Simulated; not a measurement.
**Question.** Predict a relaxed structure of cis-Zr(THF)2Cl4 (C8H16Cl4O2Zr), charge 0, singlet, at PBE-D4/def2-SVP.

**Answer.** 
```xyz
31

C     0.277    1.807    0.648
C    -0.799    2.628    1.346
C    -0.603    2.224    2.814
C    -0.331    0.729    2.706
C    -1.102   -1.142   -1.120
C    -1.380   -0.882   -2.595
C    -0.191   -1.579   -3.270
C     0.963   -1.219   -2.343
Cl    2.682   -3.236    0.006
Cl    2.671   -1.117    3.054
Cl   -0.371   -2.453    1.750
Cl    3.008    0.315   -0.234
O     0.351    0.568    1.416
O     0.354   -1.132   -1.011
Zr    1.621   -1.316    0.928
H     0.050    1.541   -0.403
H     1.276    2.289    0.674
H    -0.677    3.714    1.166
H    -1.810    2.333    0.994
H     0.276    2.748    3.243
H    -1.479    2.443    3.454
H     0.340    0.325    3.488
H    -1.254    0.115    2.673
H    -1.499   -0.371   -0.431
H    -1.466   -2.131   -0.776
H    -2.364   -1.282   -2.909
H    -1.368    0.207   -2.813
H    -0.346   -2.677   -3.287
H    -0.012   -1.241   -4.309
H     1.767   -1.977   -2.291
H     1.415   -0.231   -2.569
```
Point group C2 (tolerance 0.1 Å). The metal has 6 neighbours: Cl 2.38 Å, Cl 2.38 Å, Cl 2.44 Å, Cl 2.44 Å, O 2.32 Å, O 2.32 Å. This is one stationary point.

In the def2 sets Zr takes a core potential; there is no spin–orbit coupling.

The PBE-D4/def2-SVP relaxation behind this (31 atoms in its input) took 2 min of wall time on one NVIDIA H100 GPU, with 2 threads of AMD EPYC 7R13. Launch command: `dft run in.yaml --threads 2 --pin off --events-out ev --progress --plain --max-ram 22528MiB --backend cuda --devices 0, --max-vram 18GiB`. The host and GPU were shared, so the time is rough. The program was a development build.
